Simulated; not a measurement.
`C[NH][ZnH]` → `[ZnH2]` + `C=N`  (β-hydride elimination)

Program: an electronic-structure code. Geometries: PBE0-D4/def2-TZVP. ΔE: electronic, gas phase. CBS: MP2 limit from def2 TZ/QZ plus the TZ coupled-cluster correction, frozen cores. This one scheme is used for every species. DFT in def2-TZVPP. Scalar relativity is left out up to krypton.

`C[NH][ZnH]`:

Cartesian coordinates in Å:
```
C -0.016 -1.001 0.420
N 0.023 0.441 0.379
Zn 0.012 1.523 -1.072
H -0.897 -1.388 0.951
H -0.058 -1.415 -0.591
H 0.871 -1.438 0.899
H 0.062 0.843 1.302
H 0.002 2.435 -2.289
```

`[ZnH2]`:

Z-matrix (Å, degrees):
```
Zn
H 1 1.544
H 1 1.544 2 180.0
```

`C=N`:

```xyz
5

C    -0.126   -0.263   -0.259
N     0.210    0.904    0.079
H    -0.125   -1.134    0.406
H    -0.445   -0.441   -1.288
H     0.486    0.934    1.062
```

(1) Is it downhill or uphill in electronic energy at CCSD(T)/CBS, and by how much? (Estimate.)

(2) What do these levels give: revPBE-D4, B97M-V, r2SCANh-D4, BLYP, r2SCAN0, RPA@PBE/def2-TZVPP? (An estimate is asked.)

Largest T1 diagnostic among the species: 0.016.

Answers

(1) The calculation gave: Uphill: ΔE = +141.0 kJ/mol.

(2) The program gave: revPBE-D4 131.2, B97M-V 124.9, r2SCANh-D4 147.9, BLYP 108.6, r2SCAN0 150.0, RPA@PBE/def2-TZVPP 119.2 kJ/mol.

The D4 term adds +8.3 kJ/mol with B3LYP and +4.4 kJ/mol with PBE0; it sums over pairs of atoms, weighted by their polarisabilities, and B3LYP, whose exchange is more repulsive, gets the larger term. Leaving LDA and LC-ωPBE aside and taking each functional with its dispersion term where it has one, the values, not all of them listed here, spread over 34.3 kJ/mol, from BLYP-D4 to PBE-QIDH. LDA lies +47.2 kJ/mol from PBE without D4. In def2-TZVPP, CCSD(T) changes the Hartree–Fock value by +27.6 kJ/mol (the triples alone add +0.6 kJ/mol) and MP2 by +45.5 kJ/mol.

B3LYP here is the variant with VWN-RPA as its local correlation; programs differ in this.

Wall-clock times of runs on species here (3 to 8 atoms): PBE0-D4/def2-TZVPP single point (3 runs), 0.75 to 1.6 s each; revPBE-D4/def2-TZVPP single point (3 runs), 0.65 to 1.1 s each; LC-wPBE/def2-TZVPP single point (2 runs), 1.4 to 1.6 s each; r2SCANh-D4/def2-TZVPP single point (3 runs), 1.4 to 2.4 s each; B97M-V/def2-TZVPP single point (3 runs), 1.8 to 4.1 s each; PBE0-D4/def2-TZVP vibrational analysis (3 runs), 9 to 59 s each. They ran on 2 threads of Intel Xeon Platinum 8581C (where recorded). Some hosts were shared, so the times are rough. The program was a development build.
